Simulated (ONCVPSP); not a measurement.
**PBE ONCV dataset for La (Z = 57), scalar-relativistic all-electron reference.**

lanthanum (La), optimised norm-conserving Vanderbilt (ONCV), made with ONCVPSP 4.0.1 (PBE, scalar-relativistic). Core [Xe], reference 5d1 6s1.5 (charge +0.5). Waves: 6s: rc 3.70 bohr, ncon 5, nbas 8, qcut 2.1 1/bohr, 2 projectors, debl 0.8 Ha; p scattering state at 0.1 Ha: rc 3.50 bohr, ncon 3, nbas 7, qcut 2.3 1/bohr, 2 projectors, debl 2.1 Ha; 5d: rc 4.00 bohr, ncon 4, nbas 8, qcut 4.5 1/bohr, 2 projectors, debl 3.3 Ha; f scattering state at 0.06 Ha: rc 3.15 bohr, ncon 3, nbas 6, qcut 3.5 1/bohr, 2 projectors, debl 3 Ha. Local part: polynomial inside 3.10 bohr (lpopt 5, dvloc0 -1 Ha). Core correction: Teter function, fcfact 3.25, rcfact 1.35.

All-electron outer shells of the reference configuration (PBE, scalar-relativistic, ld1.x):

```tsv
shell	level (eV)	outermost node (bohr)	outermost maximum (bohr)
6s	-5.94	1.86	3.69
5d	-5.69	0.95	2.19
```

**Question.** Is a potential produced?

**Answer.** No. ONCVPSP 4.0.1 stopped with "ERROR pspot: first pseudo wave function has node, program will stop": the optimised pseudo-wave of the first projector has a node, so the radial equation cannot be inverted for a potential. It happened in the s channel.

Time and hardware: the ONCVPSP run behind this lasted 0.47 s of wall time on one thread (processor not recorded).
